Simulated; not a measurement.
C2H10Ga2O2, singlet, geometry from GFN2-xTB (such geometries of metal compounds can be far from the true shape); HF/STO-3G run with an electronic-structure code.

The input:
Input:
```yaml
crystal:
  periodic: [false, false, false]
  atoms:
    - {symbol: Ga, position_ang: [1.46277704, -0.25689119, -0.02286225]}
    - {symbol: Ga, position_ang: [-1.46772919, 0.28640224, -0.20417473]}
    - {symbol: O, position_ang: [0.21763087, 1.25248104, 0.03527047]}
    - {symbol: C, position_ang: [0.45917358, 2.63707123, 0.27971933]}
    - {symbol: H, position_ang: [1.34972456, 2.74675217, 0.90595294]}
    - {symbol: H, position_ang: [0.61718755, 3.16656778, -0.66400551]}
    - {symbol: H, position_ang: [-0.40255524, 3.07195260, 0.79505032]}
    - {symbol: H, position_ang: [2.11469829, -0.48051900, 1.35995838]}
    - {symbol: H, position_ang: [2.22821843, -0.29267559, -1.36260812]}
    - {symbol: O, position_ang: [-0.23089643, -1.22988886, -0.15459538]}
    - {symbol: C, position_ang: [-0.49277585, -2.63188593, -0.12324978]}
    - {symbol: H, position_ang: [-1.47069655, -2.80969659, 0.33426539]}
    - {symbol: H, position_ang: [-0.49192127, -3.04031612, -1.13771159]}
    - {symbol: H, position_ang: [0.28025229, -3.13418361, 0.46610250]}
    - {symbol: H, position_ang: [-2.31657865, 0.34140993, 1.08565313]}
    - {symbol: H, position_ang: [-2.03024358, 0.49666626, -1.62596650]}
basis:
  gaussian:
    orbitals: STO-3G
hamiltonian:
  xc: hf
accuracy: high
```

Question: Predict the main parts of the log of this run.

Answer: 
```
Functional definition: HF
1316 factors; integrals over basis functions are off by at most 7.5e-9 eV
mean field evaluation 1: about -109664.5439 eV, gradient 2.6e1 eV
mean field evaluation 2: about -109664.8199 eV, gradient 2.6e1 eV
mean field evaluation 4: about -109667.7219 eV, gradient 2.7e0 eV
mean field evaluation 8: about -109667.7940 eV, gradient 1.9e-1 eV
mean field -109667.79480526 eV, -4030.2171235920 hartree, gradient 2.2e-8 eV, S^2 0.000000; 0 other end points of the search recorded, 0 dependent functions left out
reference -109667.79480526 eV, -4030.2171235920 hartree; 50, 50 occupied and 16, 16 virtual orbitals, 1316 factors
Total energy: -109667.79480526 eV, -4030.2171235920 hartree
```
